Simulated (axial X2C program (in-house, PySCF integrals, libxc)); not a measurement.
What spin–orbit coupling does to McCl

Calculated with an in-house relativistic program for diatomic molecules. Spin-free means the one-electron spin-free X2C Hamiltonian; two-component (2c) means X2C with spin–orbit coupling and atomic mean-field two-electron Coulomb and Gaunt terms, so the difference of the two also holds small scalar two-electron terms. Basis: Mc dyall-cv3z [14s16p11d8f1g], Cl dyall-av3z [9s8p3d2f] (cores contracted in-house); Gaussian nuclei, density fitting, unrestricted open shells. Masses: Mc 290 u (mass number), Cl 34.969 u.

Spin-free state: M_S = 1, Λ = 0 (beyond evenly filled blocks: π+α, π-α); fragments Mc + Cl.

```json
{"level": "PBE0", "Re (Å)": "2.552", "ωe (cm⁻¹)": "313.0", "De (eV)": "3.053", "μ (D)": "-4.11"}
{"level": "r2SCAN", "Re (Å)": "2.564", "ωe (cm⁻¹)": "308.4", "De (eV)": "3.066", "μ (D)": "-4.07"}
```

Dipoles are positive if Cl is the positive end.

Two-component determinant lowest at the distance of the search:

Ω = 0 (closed shell); fragments Mc + Cl.

| level | Re (Å) | ωe (cm⁻¹) | De (eV) | μ (D) |
| --- | --- | --- | --- | --- |
| PBE0 | 2.750 | 235.2 | 3.551 | -7.40 |
| r2SCAN | 2.757 | 234.9 | 3.667 | -7.21 |

Question: From the two tables, how do the constants change at the PBE0 level (2c against spin-free)?

Answer: At the PBE0 level Re increases by 0.198 Å and ωe falls by 77.8 cm⁻¹; De is not compared, since the atomic limits differ or miss part of their spin–orbit lowering.

One determinant describes the state; a PBE0 search over occupations chose it and may have missed a lower one. The closed shell is kept restricted, so the energy runs too high when the bond is stretched far. Dissociation energies refer to the lowest single-determinant-based atoms at the same level and basis. The 2c atoms are single determinants rather than J levels; their spin–orbit lowering is only partly caught, and De is too large by that part. This holds for PBE0, r2SCAN. PBE0 can misorder states that lie within some tenths of an eV, so this need not be the ground state of the molecule. The nearest other spin-free determinant of the search, M_S = 0, Λ = 2, lies 0.75 eV up at the distance of the search. Without a current term, density functionals place determinants with orbital angular momentum somewhat too high. The 2c closed shell (π1/2)² is the Ω = 0⁺ component of the spin-free π² triplet, mixed with the ¹Σ⁺ state; no single spin-free determinant represents it.

Run times: 4 timed runs behind this (inputs of 2 atoms) needed 8 to 13 s of wall time each, on one thread of Intel Xeon at 2.3 GHz. The hosts were shared with other jobs, which can slow a run.
